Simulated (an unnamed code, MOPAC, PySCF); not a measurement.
Donor–acceptor adduct: BFH2 (SMILES BF) (first 4 atoms) with NH3 (SMILES N); geometry from B3LYP-D3(BJ)/def2-TZVP, rigid monomers moved along the line of their centres of mass till B1···N5 is 1.52 Å.
(charge 0, multiplicity 1):
```xyz
8

B     -0.1265    -0.3731     1.4373
F      0.9369     0.3792     0.9221
H     -1.2210     0.0935     1.2095
H     -0.0257    -1.5662     1.2531
N      0.0908    -0.1772     2.9308
H      0.0406     0.8063     3.1849
H      0.9980    -0.5328     3.2217
H     -0.6335    -0.6812     3.4344
```

Counterpoise-corrected where a basis set is named; no monomer relaxation. Rows marked so take none.

Correlated levels freeze the cores. CBS: X⁻³ extrapolation of the correlation energy, Hartree–Fock from the larger set. Rows in 6-31G* carry no dispersion term and start afresh at each structure (6-31G* with six Cartesian d functions). MP2/6-31G* freezes PySCF's default core. The state reached by PM3 isn't checked.

Run with the unnamed code (Gaussian orbitals); MOPAC for PM3 (differences of heats of formation); PySCF for 6-31G* rows, the dispersion terms.

```
level                                                     interaction energy (kJ/mol)
--------------------------------------------------------  ---------------------------
PM3                                                                            -250.0
r2SCAN-D3(BJ)/def2-TZVPPD                                                      -150.6
B3LYP/def2-TZVPPD                                                              -127.0
PBE0/def2-TZVPPD                                                               -151.3
PBE0-D3(BJ)/def2-TZVPPD                                                        -155.6
MP2/6-31G* (no counterpoise)                                                   -152.0
MP2/aug-cc-pVTZ                                                                -137.8
CCSD(T)/aug-cc-pVDZ                                                               [?]
MP2/CBS(aug-cc-pVDZ, aug-cc-pVTZ) + ΔCCSD(T)/aug-cc-pVDZ                       -137.3
```

Question: What belongs in the gaps?

Answer: 
- CCSD(T)/aug-cc-pVDZ, interaction energy (kJ/mol): -113.8

The unnamed code is a quantum-chemistry and plane-wave program.
